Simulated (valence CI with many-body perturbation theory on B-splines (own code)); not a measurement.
Fm⁸⁵⁺: E2, M1 decay

Calculated by relativistic CI+MBPT: five valence electrons over a frozen Dirac-Fock core [Ne], radial functions for each j: 11 s, 11 p, 10 d, 8 f, 5 g, 2 h, with the one-electron correlation potential Σ1 (screened to all orders), the two-electron term Σ2, the three-electron term Σ3, Breit, model QED; selected single and double excitations, second order for the rest, scaled by the run's own slope (own B-spline code, finite nucleus).

No measured spectrum was set against this ion. As an estimate, large intervals hold to a few tenths of a per cent, small ones and those within an open d or f shell to about a per cent. Among the levels kept, up to 3500 cm⁻¹ of a level comes from second order outside the variational space, and about a tenth of that is noise between levels of different J, which matters for small intervals.

Lines 1 to 47 of 47 in falling wavelength, among levels below 4374.1 eV, chosen from the decays that carry over 1 % of a level's rate. Wavelengths and rates use the calculated energies. Electric multipoles are in the length gauge with retardation, E1 and E2 with the static RPA response of the core. M1 uses the relativistic operator with retardation. S is in atomic units (e²a₀⁴ for E2 and M2, e²a₀⁶ for E3), for M1 in squared Bohr magnetons. Weak lines are less certain than strong ones. Lines between different terms over intervals too small for the method are left out, as are lines whose strength nearly cancels.

Levels are named by their leading jj configuration (3d3/2^4 stands for four electrons in 3d with j = 3/2), which in mixed levels can hold well under half, so a name can repeat and another be missing. Letters in brackets count levels of one name in rising energy.

```csv
λ vac (nm),Upper,Lower,Type,A (s⁻¹),S (a.u.)
3.799,(3s^2 3p1/2 3p3/2 3d5/2) J=9/2,(3s^2 3p1/2 3p3/2 3d3/2) J=7/2,M1,1.95e+08,3.97e+00
0.8020,(3s^2 3p3/2^2 3d5/2) J=7/2,(3s^2 3p1/2 3p3/2 3d5/2) J=7/2 [b],M1,3.02e+09,4.62e-01
0.8011,(3s^2 3p3/2^2 3d5/2) J=9/2,(3s^2 3p1/2 3p3/2 3d5/2) J=7/2 [b],M1,9.61e+09,1.83e+00
0.8004,(3s^2 3p1/2 3p3/2 3d5/2) J=7/2 [a],(3s^2 3p1/2^2 3d5/2) J=5/2,M1,1.97e+10,2.99e+00
0.7915,(3s^2 3p1/2 3p3/2 3d5/2) J=9/2,(3s^2 3p1/2^2 3d5/2) J=5/2,E2,1.51e+09,4.20e-04
0.7900,(3s^2 3p1/2 3p3/2 3d3/2) J=5/2 [a],(3s^2 3p1/2^2 3d3/2) J=3/2,M1,1.11e+10,1.21e+00
0.7900,(3s^2 3p1/2 3p3/2 3d3/2) J=5/2 [a],(3s^2 3p1/2^2 3d3/2) J=3/2,E2,7.45e+08,1.23e-04
0.7875,(3s^2 3p3/2^2 3d5/2) J=7/2,(3s^2 3p1/2 3p3/2 3d5/2) J=5/2 [a],M1,1.63e+10,2.37e+00
0.7873,(3s^2 3p1/2 3p3/2 3d5/2) J=5/2 [a],(3s^2 3p1/2^2 3d5/2) J=5/2,M1,1.28e+10,1.38e+00
0.7867,(3s^2 3p1/2 3p3/2^2) J=3/2,(3s^2 3p1/2^2 3p3/2) J=3/2,M1,3.36e+10,2.43e+00
0.7867,(3s^2 3p1/2 3p3/2^2) J=3/2,(3s^2 3p1/2^2 3p3/2) J=3/2,E2,8.20e+08,8.82e-05
0.7861,(3s^2 3p1/2 3p3/2 3d3/2) J=1/2 [a],(3s^2 3p1/2^2 3d3/2) J=3/2,M1,1.79e+10,6.46e-01
0.7852,(3s^2 3p3/2^2 3d5/2) J=5/2 [a],(3s^2 3p1/2 3p3/2 3d5/2) J=3/2 [b],M1,1.21e+10,1.31e+00
0.7850,(3s^2 3p3/2^2 3d5/2) J=7/2,(3s^2 3p1/2 3p3/2 3d5/2) J=3/2 [a],E2,1.07e+09,2.27e-04
0.7846,(3s^2 3p3/2^3) J=3/2,(3s^2 3p1/2 3p3/2^2) J=1/2,M1,8.41e+09,6.02e-01
0.7834,(3s^2 3p3/2^2 3d5/2) J=7/2,(3s^2 3p1/2 3p3/2 3d5/2) J=9/2,M1,3.94e+09,5.62e-01
0.7834,(3s^2 3p3/2^2 3d5/2) J=7/2,(3s^2 3p1/2 3p3/2 3d5/2) J=9/2,E2,1.37e+09,2.89e-04
0.7825,(3s^2 3p3/2^2 3d5/2) J=9/2,(3s^2 3p1/2 3p3/2 3d5/2) J=9/2,M1,1.39e+10,2.47e+00
0.7825,(3s^2 3p3/2^2 3d5/2) J=9/2,(3s^2 3p1/2 3p3/2 3d5/2) J=9/2,E2,1.54e+09,4.03e-04
0.7818,(3s^2 3p1/2 3p3/2 3d3/2) J=7/2,(3s^2 3p1/2^2 3d3/2) J=3/2,E2,1.73e+09,3.60e-04
0.7791,(3s^2 3p1/2 3p3/2^2) J=5/2,(3s^2 3p1/2^2 3p3/2) J=3/2,M1,5.63e+09,5.92e-01
0.7791,(3s^2 3p1/2 3p3/2^2) J=5/2,(3s^2 3p1/2^2 3p3/2) J=3/2,E2,2.93e+09,4.51e-04
0.7759,(3s^2 3p3/2^2 3d5/2) J=1/2,(3s^2 3p1/2 3p3/2 3d5/2) J=3/2 [a],M1,3.06e+10,1.06e+00
0.7749,(3s^2 3p3/2^2 3d5/2) J=7/2,(3s^2 3p1/2 3p3/2 3d5/2) J=7/2 [a],M1,1.08e+10,1.49e+00
0.7741,(3s^2 3p3/2^2 3d5/2) J=9/2,(3s^2 3p1/2 3p3/2 3d5/2) J=7/2 [a],M1,1.07e+10,1.84e+00
0.7741,(3s^2 3p3/2^2 3d5/2) J=9/2,(3s^2 3p1/2 3p3/2 3d5/2) J=7/2 [a],E2,1.28e+09,3.18e-04
0.7731,(3s^2 3p3/2^3) J=3/2,(3s^2 3p1/2 3p3/2^2) J=5/2,M1,8.76e+09,6.00e-01
0.7731,(3s^2 3p3/2^3) J=3/2,(3s^2 3p1/2 3p3/2^2) J=5/2,E2,4.58e+09,4.52e-04
0.7678,(3s^2 3p1/2 3p3/2^2) J=1/2,(3s^2 3p1/2^2 3p3/2) J=3/2,M1,1.76e+10,5.91e-01
0.7678,(3s^2 3p1/2 3p3/2^2) J=1/2,(3s^2 3p1/2^2 3p3/2) J=3/2,E2,2.23e+09,1.06e-04
0.7658,(3s^2 3p3/2^3) J=3/2,(3s^2 3p1/2 3p3/2^2) J=3/2,M1,3.52e+10,2.34e+00
0.7651,(3s^2 3p3/2^2 3d5/2) J=5/2 [a],(3s^2 3p1/2 3p3/2 3d5/2) J=5/2 [a],M1,2.30e+09,2.29e-01
0.7627,(3s^2 3p3/2^2 3d5/2) J=5/2 [a],(3s^2 3p1/2 3p3/2 3d5/2) J=3/2 [a],M1,2.87e+09,2.84e-01
0.7611,(3s^2 3p3/2^2 3d5/2) J=5/2 [a],(3s^2 3p1/2 3p3/2 3d5/2) J=9/2,E2,2.13e+09,2.92e-04
0.7531,(3s^2 3p3/2^2 3d5/2) J=5/2 [a],(3s^2 3p1/2 3p3/2 3d5/2) J=7/2 [a],M1,1.84e+10,1.75e+00
0.5630,(3s 3p1/2^2 3p3/2 3d3/2) J=5/2 [a],(3s^2 3p1/2^2 3p3/2) J=3/2,E2,3.81e+09,1.15e-04
0.5601,(3s 3p1/2^2 3d3/2^2) J=3/2,(3s^2 3p1/2^2 3d3/2) J=3/2,E2,3.34e+09,6.57e-05
0.5587,(3s 3p1/2^2 3p3/2 3d3/2) J=7/2,(3s^2 3p1/2^2 3p3/2) J=3/2,E2,6.19e+09,2.41e-04
0.5562,(3s 3p1/2^2 3d3/2^2) J=5/2,(3s^2 3p1/2^2 3d3/2) J=3/2,E2,1.28e+10,3.66e-04
0.5482,(3s 3p1/2^2 3d3/2^2) J=1/2,(3s^2 3p1/2^2 3d3/2) J=3/2,E2,9.59e+09,8.48e-05
0.4799,(3s 3p1/2^2 3d3/2 3d5/2) J=5/2 [b],(3s^2 3p1/2^2 3d3/2) J=3/2,E2,2.04e+10,2.78e-04
0.4796,(3s 3p1/2^2 3d5/2^2) J=7/2,(3s^2 3p1/2^2 3d5/2) J=5/2,E2,4.29e+10,7.77e-04
0.4784,(3s 3p1/2^2 3d3/2 3d5/2) J=7/2 [b],(3s^2 3p1/2^2 3d3/2) J=3/2,E2,2.44e+10,4.37e-04
0.4779,(3s 3p1/2^2 3d5/2^2) J=3/2,(3s^2 3p1/2^2 3d5/2) J=5/2,E2,3.62e+10,3.22e-04
0.4776,(3s 3p1/2^2 3d3/2 3d5/2) J=3/2 [b],(3s^2 3p1/2^2 3d3/2) J=3/2,E2,2.46e+10,2.18e-04
0.4767,(3s 3p1/2^2 3p3/2 3d5/2) J=1/2,(3s^2 3p1/2^2 3p3/2) J=3/2,E2,2.38e+10,1.05e-04
0.4760,(3s 3p1/2^2 3d3/2 3d5/2) J=1/2,(3s^2 3p1/2^2 3d3/2) J=3/2,E2,2.79e+10,1.22e-04
```

The run behind this took 2.1 min on one thread of Intel Xeon Platinum 8488C (Sapphire Rapids). The host was shared with other jobs, which can slow a run.
